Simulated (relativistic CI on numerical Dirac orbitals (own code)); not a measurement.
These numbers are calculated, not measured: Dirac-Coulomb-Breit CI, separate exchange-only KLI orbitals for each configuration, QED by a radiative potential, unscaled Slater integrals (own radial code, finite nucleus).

Configurations in the expansion (outside the closed core 1s2): 2s2.2p5, 2s.2p6, 2s2.2p4.3s, 2s2.2p4.3p, 2s2.2p4.3d, 2p6.3s, 2p6.3p, 2p6.3d, 2s.2p5.3s, 2s.2p5.3p, 2s.2p5.3d, 2s2.2p4.4s, 2s2.2p4.4p, 2s2.2p4.4d, 2s2.2p4.4f, 2s2.2p3.3s2, 2s2.2p3.3s.3p, 2s2.2p4.5s, 2s2.2p3.3s.3d, 2s2.2p4.5p, 2s2.2p3.3p2, 2s2.2p4.5d, 2s2.2p4.5f, 2s2.2p4.5g, 2s2.2p3.3p.3d, 2s.2p5.4s, 2s.2p4.3s2, 2s2.2p3.3d2, 2s.2p5.4p, 2s.2p5.4d, 2s.2p5.4f, 2s.2p4.3s.3p, 2s.2p4.3s.3d, 2s.2p4.3p2, 2s.2p4.3p.3d, 2s.2p5.5s. Levels of other configurations are missing.

At this charge energies of transitions that change n are usually good to better than 1 %, and those within a shell (Δn = 0) to a few per cent.

Outline of the computed level scheme of Cf XC. Lowest level of each configuration: 2s2.2p5 2P°_3/2 at 0.0 eV; 2s.2p6 2S_1/2 at 6145.4 eV; 2s2.2p4.3s 4P_5/2 at 14684.3 eV; 2s2.2p4.3p 2D°_5/2 at 14904.2 eV; 2s2.2p4.3d 2F_7/2 at 16648.7 eV; 2s.2p5.3s 4P°_5/2 at 20752.1 eV; 2s.2p5.3p 2D_5/2 at 20976.9 eV; 2s2.2p4.4s 4P_5/2 at 21491.9 eV; 2s2.2p4.4p 2D°_5/2 at 21580.9 eV.

Some strong electric-dipole decays among the lowest 45 levels: 2s2.2p4.3d 2P_3/2 → 2s2.2p5 2P°_3/2 (6.4e+15 s⁻¹); 2s2.2p4.3d 2D_5/2 → 2s2.2p5 2P°_3/2 (5.7e+15 s⁻¹); 2s2.2p4.3d 2D_5/2 → 2s2.2p5 2P°_3/2 (3.1e+15 s⁻¹); 2s2.2p4.3d 2P_1/2 → 2s2.2p5 2P°_3/2 (2.4e+15 s⁻¹); 2s.2p5.3p 2P_1/2 → 2s2.2p5 2P°_3/2 (1.8e+15 s⁻¹); 2s.2p5.3p 2D_5/2 → 2s2.2p5 2P°_3/2 (1.8e+15 s⁻¹); 2s2.2p4.3d 4P_1/2 → 2s2.2p5 2P°_3/2 (1.4e+15 s⁻¹); 2s.2p5.3p 2D_3/2 → 2s2.2p5 2P°_3/2 (1.1e+15 s⁻¹).

LS names give the leading component of a level, which can be under half, so a name can repeat, a term be missing and a line seem to break the LS rules.

Run time: the calculation behind this took 2.4 s on one thread (processor not recorded).
